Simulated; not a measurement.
`[NH2][AlH][CH2][SiH2]Cl` + `[SiH3]Cl` → `Cl[SiH2]C[SiH2]Cl` + `[NH2][AlH2]`  (formal exchange of groups at a C–Al bond)

Calculated with an electronic-structure code (gas phase, PBE0-D4/def2-TZVP geometries, no zero-point term in ΔE). CCSD(T)/CBS adds triple-zeta CCSD(T) − MP2 to the extrapolated MP2 energy (def2 sets, frozen cores). This one scheme is used for every species. DFT in def2-TZVPP. B3LYP here is the variant with VWN-RPA as its local correlation; programs differ in this. One conformer a species, not always the lowest.

`[NH2][AlH][CH2][SiH2]Cl`:

Cartesian coordinates in Å:
```
N 1.388 -1.691 0.108
Al -0.266 -1.351 0.612
C -0.919 0.496 0.598
Si -0.357 1.565 -0.795
Cl 1.706 1.765 -0.735
H 2.044 -0.990 -0.200
H 1.809 -2.606 0.086
H -1.184 -2.561 1.060
H -0.622 0.979 1.538
H -2.017 0.476 0.591
H -0.691 0.968 -2.113
H -0.891 2.949 -0.748
```

`[SiH3]Cl`:

Cartesian coordinates in Å:
```
Si -0.042 -0.100 0.069
Cl 0.635 1.499 -1.028
H 0.794 -0.225 1.284
H 0.068 -1.321 -0.762
H -1.455 0.147 0.437
```

`Cl[SiH2]C[SiH2]Cl`:

Cartesian coordinates in Å:
```
Cl -2.984 1.067 1.038
Si -1.570 -0.199 0.243
C 0.089 0.643 0.223
Si 1.489 -0.383 -0.448
Cl 3.236 0.702 -0.395
H -2.005 -0.548 -1.130
H -1.537 -1.418 1.086
H 0.009 1.557 -0.375
H 0.339 0.942 1.247
H 1.241 -0.762 -1.860
H 1.694 -1.601 0.371
```

`[NH2][AlH2]`:

Z-matrix (Å, degrees):
```
N
Al 1 1.766
H 1 1.007 2 124.9
H 1 1.007 2 124.9 3 180.0
H 2 1.583 1 117.9 3 -180.0
H 2 1.583 1 117.9 3 0.0
```

```
             level  ΔE (kJ/mol)
          B3LYP-D4         10.1
               PBE          8.8
             B3LYP          9.0
     HF/def2-TZVPP          5.3
SCS-MP2/def2-TZVPP          7.9
   CCSD/def2-TZVPP          8.4
     MP2/CBS(def2)          9.1
    CCSD/CBS(def2)          9.0
```

Problem. What does CCSD(T)/CBS give? (Best estimate.)

Solution. The calculation gave: +9.4 kJ/mol. The listed levels differ from it by 0.7, -0.6, -0.4, -4.1, -1.5, -1.0, -0.3, -0.4 kJ/mol.

Largest T1 diagnostic among the species: 0.011.

In def2-TZVPP, CCSD(T) changes the Hartree–Fock value by +3.6 kJ/mol (the triples alone add +0.5 kJ/mol) and MP2 changes it by +3.3 kJ/mol.

CCSD(T)/CBS has its own doubt, a few kJ/mol and more with outer-core shells, so smaller differences from it don't rank the levels.

Wall times of runs on species here (5 to 12 atoms): PBE0-D4/def2-TZVPP single point (4 runs), 1.1 to 13 s each on 2 to 4 threads; B3LYP-D4/def2-TZVPP single point (4 runs), 1.6 to 18 s each on 2 to 4 threads; CCSD(T)/def2-TZVPP single point (4 runs), 2.6 s to 2 min each on 2 to 4 threads, plus one NVIDIA H100 GPU for one of the runs; PBE0-D4/def2-TZVP relaxation (4 runs), 5.5 to 61 s each on 2 to 4 threads, plus one NVIDIA H100 GPU for one of the runs; PBE0-D4/def2-TZVP vibrational analysis (3 runs), 13 to 90 s each on 2 threads, plus one NVIDIA H100 GPU for one of the runs. The processor was Intel Xeon Platinum 8488C (where recorded). Some hosts and some GPUs were shared with other jobs. The program was a development build.
